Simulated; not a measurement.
A set of 12 reactions (redistribution), with CCSD(T)/CBS values in kJ/mol:

```json
{"reaction": "`CCS[Si](O)(O)O` + `CCO[SiH2]Cl` → `CCO[Si](O)(O)O` + `CCS[SiH2]Cl`", "ΔE": "-12.6"}
{"reaction": "`CC#[C][GeH2][OH]` + `O[SiH2]O[SiH](O)O` → `CC#[C][GeH3]` + `O[SiH2]O[Si](O)(O)O`", "ΔE": "-95.8"}
{"reaction": "`N[SiH2][S][AlH2]` + `FC([SiH3])[SiH2][SiH3]` → `F[CH]([AlH2])[SiH2][SiH3]` + `N[SiH2]S[SiH3]`", "ΔE": "65.6"}
{"reaction": "`C=[CH][In]([Cl])[Cl]` + `F[SiH](Cl)C[SiH3]` → `[SiH3][In]([Cl])[Cl]` + `C=CC[SiH](F)Cl`", "ΔE": "-12.6"}
{"reaction": "`[BH2][GeH]([CH3])[CH3]` + `F[SiH2]C(F)[SiH3]` → `[CH3][GeH]([CH3])[SiH3]` + `BC(F)[SiH2]F`", "ΔE": "-61.4"}
{"reaction": "`CS[BH][GeH3]` + `CO[SiH2]N` → `N[BH][GeH3]` + `CO[SiH2]SC`", "ΔE": "-36.5"}
{"reaction": "`O[Si]1(F)O[SiH2]1` + `FC[BH][AlH2]` → `F[Si]1(F)O[SiH2]1` + `OC[BH][AlH2]`", "ΔE": "-8.7"}
{"reaction": "`[BH2][AlH][OH]` + `C=CBC=C` → `BBC=C` + `C=[CH][AlH][OH]`", "ΔE": "-2.5"}
{"reaction": "`[F][Ti]([F])([F])[Br]` + `[NH]=[Mo](=[NH])([OH])[F]` → `[OH][Ti]([F])([F])[Br]` + `[NH]=[Mo](=[NH])([F])[F]`", "ΔE": "5.3"}
{"reaction": "`C[Se][InH2]` + `FB(F)Br` → `C[Se]B(F)F` + `[Br][InH2]`", "ΔE": "-26.2"}
{"reaction": "`C[O][AlH][F]` + `B[C](=C)[SnH3]` → `B[C](=C)[AlH][F]` + `C[O][SnH3]`", "ΔE": "103.4"}
{"reaction": "`NB(F)[SiH3]` + `CS[SiH](F)S` → `NB(F)S` + `CS[SiH](F)[SiH3]`", "ΔE": "-5.4"}
```

Gas-phase electronic energies from the program, PBE0-D4/def2-TZVP geometries. CCSD(T)/CBS is the MP2 limit (def2-TZVPP, def2-QZVPP) plus CCSD(T) − MP2 in def2-TZVPP, frozen cores. This one scheme is used for every species. Functionals use def2-TZVPP. B3LYP here is the variant with VWN-RPA as its local correlation; programs differ in this. Elements past krypton have def2 core potentials. For Br, Ge, In, Mo, Se, Sn, Ti outer-core shells are correlated without core-valence functions, which leaves a few kJ/mol of doubt a bond. Scalar relativity is left out up to krypton. One conformer a species, not always the lowest. Close contacts that the SMILES don't draw, and that count in the energies: Al···F 2.14 Å in `FC[BH][AlH2]`.

(1) Give the mean, mean absolute and largest difference (level minus CCSD(T)/CBS, kJ/mol) for: r2SCAN-D4, PBE0-D4, B3LYP-D4, ωB97X-V, ωB97M-V, B2PLYP, PBE, PBE0, MP2/def2-TZVPP, SCS-MP2/def2-TZVPP, CCSD/def2-TZVPP, CCSD(T)/def2-TZVPP, MP2/def2-QZVPP, SCS-MP2/def2-QZVPP. (An estimate is asked.)

The largest T1 diagnostic in the set is 0.022, for `[NH]=[Mo](=[NH])([OH])[F]` (customary mark 0.02).

CCSD(T)/CBS is a level of theory with its own doubt, and the functionals carry their triple-zeta basis error, so these figures describe this set and don't rank the functionals.

## Answers

(1) Computed: 
| level | mean | mean absolute | largest |
| --- | --- | --- | --- |
| r2SCAN-D4 | -2.3 | 4.5 | -12.3 |
| PBE0-D4 | -3.5 | 4.0 | -13.6 |
| B3LYP-D4 | -2.1 | 3.1 | -10.2 |
| ωB97X-V | -1.4 | 3.0 | -5.9 |
| ωB97M-V | -1.0 | 3.0 | 7.3 |
| B2PLYP | -0.5 | 2.1 | -4.8 |
| PBE | -3.3 | 6.0 | -16.8 |
| PBE0 | -3.6 | 4.3 | -14.1 |
| MP2/def2-TZVPP | 1.9 | 2.6 | 9.2 |
| SCS-MP2/def2-TZVPP | 1.7 | 2.3 | 5.9 |
| CCSD/def2-TZVPP | 0.3 | 1.7 | 5.6 |
| CCSD(T)/def2-TZVPP | 1.0 | 1.5 | 4.8 |
| MP2/def2-QZVPP | 1.3 | 2.1 | 6.3 |
| SCS-MP2/def2-QZVPP | 1.2 | 1.8 | 5.2 |

Wall-clock times of runs on species here (4 to 15 atoms): PBE0-D4/def2-TZVPP single point (48 runs), 1.1 to 16 s each on 2 to 4 threads, plus one NVIDIA H100 GPU for 8 of the runs; B3LYP-D4/def2-TZVPP single point (48 runs), 1.5 to 21 s each on 2 to 4 threads, plus one NVIDIA H100 GPU for 8 of the runs; B97M-V/def2-TZVPP single point (27 runs), 2.6 to 33 s each on 2 to 4 threads, plus one NVIDIA H100 GPU for one of the runs; MP2/def2-QZVPP single point (45 runs), 3.9 to 56 s each on 2 to 4 threads, plus one NVIDIA H100 GPU for 8 of the runs; PBE0-D4/def2-TZVP relaxation (48 runs), 7.5 s to 6.5 min each on 2 to 4 threads, plus one NVIDIA H100 GPU for 9 of the runs; CCSD(T)/def2-TZVPP single point (48 runs), 4.4 s to 7.2 min each on 2 to 4 threads, plus one NVIDIA H100 GPU for 10 of the runs. They ran on various AMD EPYC, Arm Neoverse and Intel Xeon processors (where recorded). Some hosts and some GPUs were shared with other jobs. The program was a development build.
